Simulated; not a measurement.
# Four-centre ligand exchange

Start structure (CH$_{6}$ClMgN, singlet), relaxed at PBE0-D4/def2-TZVP:

| atom | x (Å) | y (Å) | z (Å) |
| --- | --- | --- | --- |
| Mg1 | -1.2469 | 0.9271 | -0.4715 |
| N2 | 0.4374 | 0.1779 | -0.8627 |
| C3 | 1.3077 | -0.6844 | -0.0958 |
| Cl4 | -3.1774 | 1.9658 | -0.3930 |
| H5 | -1.0833 | -0.1473 | 1.5450 |
| H6 | -1.7547 | 0.1892 | 1.6189 |
| H7 | 0.8671 | 0.3764 | -1.7559 |
| H8 | 0.8656 | -0.9202 | 0.8797 |
| H9 | 2.2870 | -0.2325 | 0.1180 |
| H10 | 1.4974 | -1.6520 | -0.5825 |

The step: CH₄ClMgN ([CH3][NH][Mg][Cl]) + H₂ → CH₅N ([CH3][NH2]) + MgHCl ([MgH][Cl]) (still joined by a long Mg–N bond); bonds formed: Mg1–H6, N2–H5; bonds broken: H5–H6; bonds weakened to dative contacts: Mg1–N2. Basis: def2-TZVPP and def2-QZVPP; cores frozen in the correlated methods. The outer core shell of Li, Na, Mg and K is correlated. The def2 sets are not built for correlating such inner shells, so the correlated values are less sure here. Extrapolation: Hartree–Fock as exp(−7.88 √X), correlation as X^−2.97. Energies below are by CCSD(T) at an estimated basis limit (MP2 extrapolated from triple and quadruple zeta, plus CCSD(T) − MP2 in triple zeta).

**Question.** What are the electronic barrier and the energy of the step, from the start structure to the end structure? (An estimate is asked for; the value comes from the calculation.)

**Answer.** By the calculation: Barrier 13.05 kcal/mol; step energy -16.46 kcal/mol (downhill); reverse barrier, their difference, 29.50 kcal/mol. Barrier and step energy count from the start structure, the reverse barrier from the end structure.

The saddle point: One imaginary mode of 923i cm⁻¹.
| pair | start (Å) | saddle (Å) | end (Å) |
| --- | --- | --- | --- |
| Mg1–H6 | 2.27 | 1.95 | 1.71 |
| N2–H5 | 2.87 | 1.48 | 1.01 |
| Mg1–N2 | 1.88 | 1.98 | 2.17 |
| H5–H6 | 0.75 | 0.95 | 3.35 |

Zero-point energy (harmonic, PBE0-D4): ZPE is 42.66 kcal/mol at the start and 42.87 kcal/mol at the saddle, so the barrier goes from 13.05 to 13.27 kcal/mol.

T1 diagnostic: at most 0.010.

Labels in which every atom is bracketed show which atoms are joined, not bond orders.

For scale, one of the runs: CCSD(T)/def2-TZVPP, 220 basis functions, launched by `dft run in.yaml --threads 4 --pin off --events-out ev --progress --plain --max-ram 9574MiB`. Hardware: 4 CPU threads of an Arm Neoverse V1, shared host. Wall time 100 s; peak host memory 3.6 GiB.
